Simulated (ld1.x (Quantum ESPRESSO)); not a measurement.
Building the TM potential for Ir (Z = 77) (PBE, non-relativistic).

Ir (Z = 77), norm-conserving Troullier–Martins (Kleinman–Bylander form), made with ld1.x (Quantum ESPRESSO) 7.5 (PBE, non-relativistic). Core [Kr] 4d10 4f14 5s2, reference 5p6 5d7 6s2 6p0. Waves: 5p (bound): rc 1.70 bohr; 5d (bound): rc 1.50 bohr; 6s (bound): rc 2.50 bohr. Local part: the s channel. Core correction: a·sin(br)/r model core inside 1.10 bohr.

(1) Estimate the cutoffs (Ry, on a coarse ladder) from which the occupation-weighted sum of valence levels, in a spherical-Bessel basis at the reference potential, stays within 10 and 1 mRy of its value at 400 Ry.

(2) What does a ghost test show?

(3) Tests: 5p6 5d7 6s1 6p0; 5p6 5d7 6s0 6p0; 5p6 5d6 6s0 6p0; 5p6 5d7 6s1.5 6p0; 5p6 5d7.5 6s1.5 6p0; 5p6 5d8 6s0 6p0; 5p6 5d5 6s0 6p0. Which has the largest error in its energy relative to the reference configuration, and how large is it?

Answers

(1) 50 Ry and 80 Ry.

(2) No extra level below or beside the all-electron valence levels (p, d, s, f tested).

(3) 5p6 5d5 6s0 6p0, with -338 meV (all-electron minus pseudo) on +99.39 eV.

Run time: the run behind this took 1.5 s on one thread (processor not recorded).
